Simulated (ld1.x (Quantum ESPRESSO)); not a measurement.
Pseudopotential generation for Eu (Z = 63): RRKJ, PBE, scalar-relativistic.

The input file (ld1.x (Quantum ESPRESSO) 7.5):

```
&input
   title='Eu', zed=63., rel=1, dft='PBE', iswitch=3,
   config='[Xe] 4f6 5d1 6s1.75 6p0',
   nld=3, rlderiv=3.40, eminld=-6.0, emaxld=5.0, deld=0.02
 /
 &inputp
   pseudotype=2, tm=.false., lloc=0,
   nlcc=.true., new_core_ps=.true.,
   file_pseudopw='Eu.UPF', file_wfcaegen='ae.wfc', file_wfcncgen='nc.wfc', file_beta='beta', file_chi='chi'
 /
3
5P  2  1   6.00   0.00  2.05  2.05  0.0
5D  3  2   1.00   0.00  3.15  3.15  0.0
5S  1  0   2.00   0.00  1.70  1.70  0.0
 &test
   configts(1)='5s2 5p6 5d1 6s1.75 6p0'
 /
```

Command:

```bash
ld1.x < Eu.in > Eu.out
```

Resulting log (shortened: banner, matrices, multipoles, cross overlaps and the repeated all-electron block are left out):

```
Program LD1 v.7.5
     --------------------------- All-electron run ----------------------------

     Eu
     scalar relativistic calculation

     atomic number is 63.00
     dft =PBE   lsd =0 sic =0 latt =0  beta=0.20 tr2=1.0E-14
     Exchange-correlation= PBE
                           (   1   4   3   4   0   0   0)
     mesh =1261 r(mesh) = 100.16965 a.u. xmin = -7.00 dx = 0.01250
     1 Ry =  13.60569312 eV, c = 137.03599908

     n l     nl                  e(Ry)          e(Ha)          e(eV)
     1 0     1S 1( 2.00)     -3555.8022     -1777.9011    -48379.1537
     2 0     2S 1( 2.00)      -584.4148      -292.2074     -7951.3688
     2 1     2P 1( 6.00)      -520.7165      -260.3583     -7084.7090
     3 0     3S 1( 2.00)      -129.1345       -64.5672     -1756.9642
     3 1     3P 1( 6.00)      -109.3151       -54.6576     -1487.3079
     4 0     4S 1( 2.00)       -26.1381       -13.0690      -355.6267
     4 1     4P 1( 6.00)       -19.6089        -9.8045      -266.7927
     3 2     3D 1(10.00)       -82.8293       -41.4147     -1126.9501
     5 0     5S 1( 2.00)        -3.6511        -1.8256       -49.6761
     5 1     5P 1( 6.00)        -2.0645        -1.0322       -28.0883
     4 2     4D 1(10.00)       -10.5126        -5.2563      -143.0308
     4 3     4F 1( 6.00)        -0.7214        -0.3607        -9.8149
     5 2     5D 1( 1.00)        -0.2939        -0.1470        -3.9992
     6 0     6S 1( 1.75)        -0.3873        -0.1937        -5.2701
     6 1     6P 1( 0.00)        -0.1731        -0.0865        -2.3551

     final scf error:  7.9E-15 reached in  33 iterations

     Etot =  -21687.799281 Ry,  -10843.899640 Ha, -295077.541524 eV

     Ekin =   23237.073140 Ry,   11618.536570 Ha,  316156.486223 eV
     Encl =  -52830.509699 Ry,  -26415.254850 Ha, -718795.702498 eV
     Eh   =    8388.866954 Ry,    4194.433477 Ha,  114136.349424 eV
     Exc  =    -483.229676 Ry,    -241.614838 Ha,   -6574.674674 eV

     normalization and overlap integrals

     s(1S/1S) =  1.000000  <r> =   0.0223  <r2> =    0.0007  r(max) =   0.0142
     s(2S/2S) =  1.000000  <r> =   0.0951  <r2> =    0.0107  r(max) =   0.0806
     s(2P/2P) =  1.000000  <r> =   0.0839  <r2> =    0.0086  r(max) =   0.0652
     s(3S/3S) =  1.000000  <r> =   0.2496  <r2> =    0.0712  r(max) =   0.2275
     s(3P/3P) =  1.000000  <r> =   0.2480  <r2> =    0.0713  r(max) =   0.2247
     s(4S/4S) =  1.000000  <r> =   0.5653  <r2> =    0.3605  r(max) =   0.5256
     s(4P/4P) =  1.000000  <r> =   0.5982  <r2> =    0.4069  r(max) =   0.5526
     s(3D/3D) =  1.000000  <r> =   0.2260  <r2> =    0.0600  r(max) =   0.1839
     s(5S/5S) =  1.000000  <r> =   1.3593  <r2> =    2.0776  r(max) =   1.2145
     s(5P/5P) =  1.000000  <r> =   1.5886  <r2> =    2.8668  r(max) =   1.3763
     s(4D/4D) =  1.000000  <r> =   0.6512  <r2> =    0.4919  r(max) =   0.5737
     s(4F/4F) =  1.000000  <r> =   0.8936  <r2> =    1.0522  r(max) =   0.5882
     s(5D/5D) =  1.000000  <r> =   2.7691  <r2> =    9.3634  r(max) =   1.9776
     s(6S/6S) =  1.000000  <r> =   3.9500  <r2> =   17.6624  r(max) =   3.3850
     s(6P/6P) =  1.000000  <r> =   5.3452  <r2> =   32.6190  r(max) =   4.4565

     ------------------------ End of All-electron run ------------------------

     --------------------- Generating NC pseudopotential ---------------------

      Generating local pot.: lloc=0, matching radius rcloc =   1.7000

      Computing core charge for nlcc:

       r > 1.05 : true rho core
      Core charge pseudized with two Bessel functions
      Integrated core pseudo-charge :  24.70

      Wfc   5P  rcut= 2.028  Estimated cut-off energy=       44.00 Ry
      This function has    0 nodes for 0 < r <    2.028

      Wfc   5D  rcut= 3.180  Estimated cut-off energy=       23.12 Ry
      This function has    0 nodes for 0 < r <    3.180

     ------------------- End of pseudopotential generation -------------------

     Computing logarithmic derivative in   3.40633
     Message from routine compute phi:
     negative determinant

      ld=  -0.723127 f2ae -1.418544 faenor  0.629148
     Message from routine compute phi:
     negative determinant

      ld=  -0.199435 f2ae  0.095789 faenor  0.589208
     Computing logarithmic derivative in   3.40633
     Computing the partial wave expansion
       no projector for channel:   0
     R is outside the sphere for l=    1 j= 0.00
     R is outside the sphere for l=    2 j= 0.00

     ---------------------- Testing the pseudopotential ----------------------

     Eu
     scalar relativistic calculation

     atomic number is 63.00   valence charge is 11.00
     dft =PBE   lsd =0 sic =0 latt =0  beta=0.20 tr2=1.0E-14
     mesh =1261 r(mesh) = 100.16965 xmin = -7.00 dx = 0.01250

     n l     nl             e AE (Ry)        e PS (Ry)    De AE-PS (Ry)
     1 0     5S   1( 2.00)       -3.65113       -3.65114        0.00001
     2 1     5P   1( 6.00)       -2.06445       -2.06445        0.00000
     3 2     5D   1( 1.00)       -0.29394       -0.29394        0.00000
     2 0     6S   1( 1.75)       -0.38734       -0.40126        0.01392  !
     3 1     6P   1( 0.00)       -0.17310       -0.17417        0.00107

     eps = 1.4E-15  iter =  3

     Etot =  -21687.799281 Ry,  -10843.899640 Ha, -295077.541524 eV
     Etotps =  -139.002215 Ry,     -69.501107 Ha,   -1891.221479 eV

     Ekin =      19.066219 Ry,       9.533110 Ha,     259.409131 eV
     Encl =    -134.951226 Ry,     -67.475613 Ha,   -1836.104967 eV
     Ehrt =      54.225793 Ry,      27.112897 Ha,     737.779503 eV
     Ecxc =     -78.650657 Ry,     -39.325328 Ha,   -1070.096696 eV
     (Ecc =     -65.820784 Ry,     -32.910392 Ha,    -895.537386 eV)
     Epseu=       1.307655 Ry,       0.653827 Ha,      17.791552 eV

     ---------------------- End of pseudopotential test ----------------------
```

ld1.x takes every shell without a wave as core, so the model core holds the 6s electrons as well and exchange and correlation see them twice. This cancels in the reference configuration, but the file is broken for other ones, and its errors say nothing about a proper core correction.

Generation and configuration tests took about 2 s on one core of a shared server CPU.
